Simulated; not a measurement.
Results of a calculation; reference values are marked as such.
The copper ion Cu+, 28 electrons, occupied as [Ne] 3s1.75 3p6 3d10 4s0.25 (fractional occupations, a model configuration).

Level of theory: Dirac Kohn-Sham, BLYP, spin-unpolarised, spherical densities, finite nucleus; Fermi nuclear charge, rms radius 3.8823 fm (a radial shooting solver on a logarithmic mesh with Libxc functionals).

Energy parts (hartree):
| part | energy |
|---|---|
| total | -1653.92399 |
| kinetic | 1682.61901 |
| electron-nucleus | -3976.09082 |
| Hartree | 707.21064 |
| exchange-correlation | -67.66282 |

Orbitals (lengths in bohr, moments of r in powers of bohr):
[
 {"orbital": "1s1/2", "occ.": "2", "eigenvalue (hartree)": "-325.7072", "<1/r>": "29.16"},
 {"orbital": "2s1/2", "occ.": "2", "eigenvalue (hartree)": "-39.42409", "<1/r>": "6.359"},
 {"orbital": "2p1/2", "occ.": "2", "eigenvalue (hartree)": "-34.59647", "<1/r>": "6.316"},
 {"orbital": "2p3/2", "occ.": "4", "eigenvalue (hartree)": "-33.84214", "<1/r>": "6.175"},
 {"orbital": "3s1/2", "occ.": "1.75", "eigenvalue (hartree)": "-4.58816", "<1/r>": "2.004"},
 {"orbital": "3p1/2", "occ.": "2", "eigenvalue (hartree)": "-3.09140", "<1/r>": "1.870"},
 {"orbital": "3p3/2", "occ.": "4", "eigenvalue (hartree)": "-2.99607", "<1/r>": "1.836"},
 {"orbital": "3d3/2", "occ.": "4", "eigenvalue (hartree)": "-0.56111", "<1/r>": "1.409"},
 {"orbital": "3d5/2", "occ.": "6", "eigenvalue (hartree)": "-0.55078", "<1/r>": "1.398"},
 {"orbital": "4s1/2", "occ.": "0.25", "eigenvalue (hartree)": "-0.45961", "<1/r>": "0.5057"}
]

The highest occupied level is 4s1/2 at -12.507 eV. The electron density at the nucleus is 2.217e+04 e/bohr^3. The density falls to 0.001 e/bohr^3 at r = 3.43 bohr. Summed over all electrons, <r^2> = 20.82 bohr^2, which gives a Langevin (diamagnetic) susceptibility term of -16.5 x 10^-6 cm^3/mol.

Timing: the calculation behind this took 0.14 s of wall time on one thread (processor not recorded).
